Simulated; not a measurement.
Species: SO$_{2}$, charge 0, multiplicity 1. 
Coordinates optimised at B3LYP-D3(BJ)/def2-TZVP:
```xyz
3

S      0.0030    -0.0061     0.3657
O      0.0167     1.2445    -0.3451
O     -0.0228    -1.2322    -0.3863
```

Quantity: vertical ionisation energy (to the doublet state of charge +1; each state is the SCF solution reached for its spin; for the doublet the Hartree-Fock reference is unstable and T1 is 0.032; for the singlet the Hartree-Fock reference is unstable and T1 is 0.021), in eV. Frozen core in correlated methods unless marked; unrestricted references for open shells; no spin-orbit coupling. Non-relativistic. 

```
level                   program  vertical ionisation energy (eV)
----------------------  -------  -------------------------------
HF/aug-cc-pV(Q+d)Z      unnamed                                …
PBE/def2-TZVPD          unnamed                            12.14
r2SCAN/def2-TZVPD       unnamed                                …
CAM-B3LYP/def2-TZVPD    unnamed                            12.64
B2PLYP/def2-TZVPD       unnamed                            12.62
RI-MP2/aug-cc-pV(Q+d)Z  unnamed                            14.96
```

Task: What belongs in the gaps?

Result: 
- HF/aug-cc-pV(Q+d)Z, vertical ionisation energy (eV): 11.38
- r2SCAN/def2-TZVPD, vertical ionisation energy (eV): 12.23
